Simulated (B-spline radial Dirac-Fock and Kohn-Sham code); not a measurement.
# Successive ionisation energies of darmstadtium: Dirac-Fock against NIST

Level of theory: Dirac-Fock (average of configuration) total-energy differences with a finite nucleus, the Breit interaction including its frequency dependence, and self-energy and vacuum-polarisation corrections; a radial B-spline solver. Each value is the difference of the configuration-average energies of two neighbouring ions in their tabulated ground configurations. No correlation. NIST's values refer to the lowest levels; many for high charge states are themselves semi-empirical or theoretical. Where a p, d or f shell is open in either ion the computed value averages over both j values and all terms, while the table refers to the lowest levels; that difference holds spin-orbit splitting (largest in heavy or highly charged ions), term energies where several electrons share open shells, and correlation, and it can reach 10 % or more.

```
  ion      configuration  computed (eV)   NIST (eV)         kind  NIST − computed (eV)
Ds³⁹⁺      [Xe] 4f14 5d3         1390.8    1412 ± 4  theoretical                +21.23
Ds⁴⁰⁺      [Xe] 4f14 5d2         1433.8    1457 ± 4  theoretical                +23.19
Ds⁶⁴⁺          [Kr] 4d10         4645.6   4590 ± 24  theoretical                -55.59
Ds⁶⁵⁺           [Kr] 4d9         4738.9   4680 ± 30  theoretical                -58.86
Ds⁶⁶⁺           [Kr] 4d8         4832.8   4770 ± 40  theoretical                -62.76
Ds⁶⁷⁺           [Kr] 4d7         4927.3   4870 ± 40  theoretical                -57.29
Ds⁶⁸⁺           [Kr] 4d6         5022.5   4960 ± 50  theoretical                -62.46
Ds⁶⁹⁺           [Kr] 4d5         5118.3   5060 ± 50  theoretical                -58.26
Ds⁷⁰⁺           [Kr] 4d4         5214.7   5300 ± 60  theoretical                +85.31
Ds⁷¹⁺           [Kr] 4d3         5311.8   5400 ± 60  theoretical                +88.24
Ds⁷²⁺           [Kr] 4d2         5409.5   5500 ± 70  theoretical                +90.54
Ds⁷³⁺           [Kr] 4d1         5507.8   5600 ± 90  theoretical                +92.19
Ds⁷⁴⁺  [Ar] 3d10 4s2 4p6         6272.5   5990 ± 90  theoretical               -282.45
Ds⁷⁵⁺  [Ar] 3d10 4s2 4p5         6371.2  6080 ± 100  theoretical               -291.20
Ds⁷⁶⁺  [Ar] 3d10 4s2 4p4         6470.5  6190 ± 110  theoretical               -280.46
Ds⁷⁷⁺  [Ar] 3d10 4s2 4p3         6570.2  6280 ± 120  theoretical               -290.21
Ds⁷⁸⁺  [Ar] 3d10 4s2 4p2         6670.5  7230 ± 120  theoretical               +559.52
Ds⁷⁹⁺  [Ar] 3d10 4s2 4p1         6771.2  7350 ± 140  theoretical               +578.76
```
